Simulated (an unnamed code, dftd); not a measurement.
Species: CH2BF3, charge 0, singlet. CH2BF3 (SMILES C(F)(F)(B)F).
B3LYP-D3(BJ)/def2-TZVP minimum from the unnamed code:
```
C
F 1 1.3498
F 1 1.3498 2 106.60
F 1 1.3668 2 107.13 3 -114.43
B 1 1.5964 2 114.92 3 128.56
H 5 1.1835 1 118.30 2 29.41
H 5 1.1835 6 123.32 1 -176.74
```
Charge 0, spin multiplicity 1.

Quantity: enthalpy of formation at 298 K (by atomisation, with harmonic B3LYP-D3(BJ) thermal terms and the atoms' measured values of the G2/97 table; no spin-orbit terms), in kcal/mol. Open shells are spin-unrestricted; no spin-orbit coupling. Cores are frozen in correlated methods. Rows without X2C or -DK are non-relativistic. CBS(X,Y): correlation extrapolated as X^-3, Hartree-Fock from the larger set. A bracket is a step between two methods taken in the basis named. Functionals run without relativity, which enters their misses. 'core' is core correlation in cc-pwCVTZ, 'X2C' scalar relativity in cc-pVTZ-DK, both at CCSD(T). Where a partner has so few electrons that a lower coupled-cluster level is exact, that level stands in.

| level | program | enthalpy of formation at 298 K (kcal/mol) | difference against the last row |
|---|---|---|---|
| r2SCAN/def2-TZVPD | unnamed code | -143.9 | -5.0 |
| B3LYP-D4/def2-TZVPD | unnamed code + dftd4 | -136.8 | 2.1 |
| B3LYP/def2-TZVPD | unnamed code | -133.2 | 5.7 |
| PBE0-D4/def2-TZVPD | unnamed code + dftd4 | -141.0 | -2.1 |
| MP2/cc-pVTZ | unnamed code | -145.1 | -6.2 |
| CCSD(T)/cc-pVDZ | unnamed code | -83.5 | 55.4 |
| CCSD(T)/cc-pVQZ | unnamed code | -129.9 | 9.0 |
| CCSDT(Q)/cc-pVDZ | unnamed code | -84.3 | 54.6 |
| CCSD(T)/CBS(cc-pVTZ,cc-pVQZ) + [CCSDT(Q) - CCSD(T)]/cc-pVDZ + core + X2C | unnamed code | -138.9 | 0.0 |
